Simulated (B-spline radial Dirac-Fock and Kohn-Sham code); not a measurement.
**Fm²⁺: non-radiative channels of the 2s vacancy**

System: Fm²⁺, configuration [Rn] 5f12, inside a Watson sphere of charge -2 and radius 2.2 Å (a model of the Madelung potential; inside it an electron's potential energy is raised by 13.1 eV).

The run's input, task.json:

```json
{"items": [{
  "Z": 100,
  "q": 2,
  "cfg": [[1, 0, 2], [2, 0, 2], [2, 1, 6], [3, 0, 2], [3, 1, 6], [3, 2, 10], [4, 0, 2], [4, 1, 6], [4, 2, 10], [4, 3, 14], [5, 0, 2], [5, 1, 6], [5, 2, 10], [5, 3, 12], [6, 0, 2], [6, 1, 6]],
  "A": 257,
  "rrms": 5.8852,
  "watson": [-2, 2.2],
  "do": ["binding", "quiet", "decay"],
  "holes": ["K", "L1", "L2", "L3", "M1", "M2", "M3", "M4", "M5", "N1", "N2", "N3", "N4", "N5", "N6", "N7"]
}]}
```

Run with: `python xray_run.py task.json out`

These are calculated numbers from a radial finite-basis atomic code; the model is independent-particle radiative and Coulomb Auger rates from relativistic LDA hole-state orbitals, with Dirac-Fock energies. Kinetic energies are configuration averages from the vacuum level; the two-hole energies are estimated from single-hole states.

| transition | kinetic energy (eV) | width (meV) | share (%) |
| --- | --- | --- | --- |
| L1-L2N6 | – | 195 | 1.4 |
| L1-L2N7 | – | 262 | 1.9 |
| L1-L3M3 | 1167.9 | 410 | 3.0 |
| L1-L3M4 | 1803.8 | 3350 | 24.5 |
| L1-L3M5 | 2078.5 | 3940 | 28.7 |
| L1-L3N1 | 4692.7 | 252 | 1.8 |
| L1-L3N4 | 5584.1 | 568 | 4.1 |
| L1-L3N5 | 5654.6 | 653 | 4.8 |
| L1-L3N6 | – | 326 | 2.4 |
| L1-L3N7 | – | 382 | 2.8 |
| L1-L3O5 | 6549.4 | 133 | 1.0 |
| L1-M1M2 | 13486.3 | 197 | 1.4 |
| L1-M1M3 | 14866.1 | 258 | 1.9 |
| L1-M1M4 | 15506.2 | 183 | 1.3 |
| L1-M1M5 | 15769.5 | 207 | 1.5 |
| L1-M4M5 | 18218.8 | 272 | 2.0 |

A dash stands for an energy that rests on an unreliable hole state.

Coster-Kronig rates are the weakest part of this model and often come out 1.5 to 2.5 times too large. The listed channels hold 85 % of the non-radiative rate. Summed by principal shells, of 13.7 eV in all: LLM 56.2 %, LLN 20.8 %, LMM 10.5 %, LLO 5.3 %, LMN 4.8 %, LMO 1.1 %.
